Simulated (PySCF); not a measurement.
Telling isomers of C$_{4}$H$_{6}$F$_{2}$O$_{2}$Si apart by NMR

Level of theory: shielding tensors at PBE0/pcSseg-1 (GIAO), GFN2-xTB structure, in PySCF 2.14.0 with density-fitted response routines (in vacuum, no relativistic terms, rapidly exchanging positions averaged, one computed conformer).

δ = σ(ref) − σ, references computed at the same level: ¹H and ¹³C against TMS. Splittings of carbon signals by F and P are missing where no couplings were computed. Where no couplings were computed, multiplicities follow the n + 1 count of equivalent neighbours, and m marks all less simple cases (inequivalent or close neighbours, rings, F or P nearby). Shifts are as computed. Against solution values, carbons near 30 ppm lie about +3 ppm off and those near 130 ppm about +5 ppm. Of 1309 compounds with measured shifts, 239 miss one by over three times the rms of a fit or turn the order of signals round; such compounds aren't used in these exercises.

(1) Tabulate the signals of `COC1=C[C@@H](F)[Si@H](F)O1`, `FC(F)C1=CO[SiH2]CO1`, `O=C1CC(O[SiH](F)F)C1` and their relative energies.

(2) What is the quickest way to tell COC1=C[C@@H](F)[Si@H](F)O1 from FC(F)C1=CO[SiH2]CO1?

(3) What is the quickest way to tell COC1=C[C@@H](F)[Si@H](F)O1 from O=C1CC(O[SiH](F)F)C1?

(4) What is the quickest way to tell FC(F)C1=CO[SiH2]CO1 from O=C1CC(O[SiH](F)F)C1?

Results:

(1) 
| SMILES | carbon types | δC | δH | E rel. (kcal/mol) |
| --- | --- | --- | --- | --- |
| COC1=C[C@@H](F)[Si@H](F)O1 | 1×C 2×CH 1×CH3 | 172.0, 93.3, 81.7, 55.8 | 5.77 (m, 1H), 5.19 (m, 1H), 4.83 (m, 1H), 3.92 (s, 3H) | 45.8 |
| FC(F)C1=CO[SiH2]CO1 | 1×C 2×CH 1×CH2 | 144.4, 134.9, 121.6, 56.9 | 6.95 (m, 1H), 6.35 (m, 1H), 5.11 (m, 2H), 4.03 (m, 2H) | 92.0 |
| O=C1CC(O[SiH](F)F)C1 | 1×C 1×CH 2×CH2 | 205.8, 60.7, 58.8 | 4.97 (m, 1H), 4.45 (m, 1H), 3.56 (m, 2H), 3.33 (m, 2H) | 0.0 |

Energies are electronic energies at PBE0/pcSseg-1 on these geometries, without zero-point or thermal terms, each for the one conformer computed, which needn't be the lowest.

(2) Both give the same number of carbon signals, but DEPT or the intensities differ. The first has a methyl carbon bonded to O (CH3) at 55.8 ppm, the second an sp3 CH2 bonded to O and Si at 56.9 ppm. Their most deshielded carbons lie at 172.0 and 144.4 ppm. In the proton spectra the most deshielded non-exchanging signals are 5.77 (m, 1H) and 6.95 (m, 1H).

(3) Count the carbon signals: 4 against 3. The first has a methyl carbon bonded to O (CH3) at 55.8 ppm, the second an sp3 CH2 α to a carbonyl at 58.8 ppm. Their most deshielded carbons lie at 172.0 and 205.8 ppm. In the proton spectra the most deshielded non-exchanging signals are 5.77 (m, 1H) and 4.97 (m, 1H).

(4) Count the carbon signals: 4 against 3. The first has an alkene carbon bearing oxygen (CH) at 134.9 ppm, the second a ketone carbonyl carbon (C) at 205.8 ppm. Their most deshielded carbons lie at 144.4 and 205.8 ppm. In the proton spectra the most deshielded non-exchanging signals are 6.95 (m, 1H) and 4.97 (m, 1H).

Timing: 3 timed runs behind this (PBE0/pcSseg-1 NMR shielding; inputs of 15 atoms) took 56 to 71 s of wall time each, on one thread of Arm Neoverse N1. The hosts were shared, so the times are rough.
